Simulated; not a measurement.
def2 core potentials replace the inner electrons of Sn.

# football cage [(HSn)11(vinylSn)O14(OH)6]2+, six-coordinate site (charge 2, multiplicity 1)

Method: CAM-B3LYP-D3(BJ)/def2-SVP // PBE-D3(BJ)/def2-SVP.

```json
{
  "HOMO": "-14.15 eV",
  "LUMO": "-6.44 eV",
  "HOMO–LUMO gap": "7.71 eV",
  "total_energy": "-113275.87 eV"
}
```

```xyz
54

Sn     2.9485     0.0244    -0.6205
Sn     1.3179     2.8483    -0.2012
Sn    -1.9449     2.8352    -0.6233
Sn    -3.5629     0.0088    -0.1494
Sn    -1.9222    -2.8128    -0.5721
Sn     1.3400    -2.8018    -0.1640
O      2.2843     1.3672     0.8982
O     -0.4496     2.9337     0.8996
O     -2.7400     1.5973     0.9175
O     -2.7210    -1.5510     0.9451
O     -0.4205    -2.8738     0.9504
O      2.2805    -1.2930     0.9165
Sn     1.6834     0.0551     2.5056
Sn    -1.2846     1.7495     2.4969
Sn    -1.2614    -1.6577     2.5232
O     -0.2931     0.0440     1.6889
O      0.6158     1.6575     3.4961
O     -2.1986     0.0458     3.4597
O      0.6308    -1.5260     3.5638
O      2.1217     1.5857    -1.7257
O     -0.1773     2.9051    -1.7240
O     -2.8986     1.3229    -1.6967
O     -2.8891    -1.3294    -1.6736
O     -0.1582    -2.8925    -1.6784
O      2.1371    -1.5601    -1.7067
Sn     0.6585     1.7018    -3.3009
Sn    -2.2914    -0.0145    -3.2692
Sn     0.6704    -1.7086    -3.2766
O     -0.3153    -0.0014    -2.4684
O     -1.2641     1.5963    -4.2709
O     -1.2522    -1.6314    -4.2486
O      1.5339    -0.0081    -4.2818
H      4.6522     0.0285    -0.7644
H      2.1643     4.3288    -0.0863
H     -2.8011     4.3061    -0.7762
H     -5.2649     0.0002    -0.0008
H     -2.7671    -4.2933    -0.6932
H      2.1943    -4.2755    -0.0215
H     -2.0064     2.9893     3.4397
H     -1.9645    -2.8924     3.4868
H      0.9985     2.2960     4.1280
H     -2.6898     0.0468     4.3038
H      1.0831    -2.2958     3.9608
H      1.3616     2.9292    -4.2729
H     -3.7185    -0.0275    -4.2226
H      1.3797    -2.9488    -4.2277
H     -1.6231     2.2012    -4.9482
H     -1.6107    -2.2559    -4.9081
H      2.2496    -0.0108    -4.9460
C      3.4617     0.0705     3.6900
C      3.4453    -0.3027     4.9792
H      4.3817     0.4146     3.1874
H      2.5298    -0.6412     5.4940
H      4.3666    -0.2838     5.5883
```
Charge +2, spin multiplicity 1.
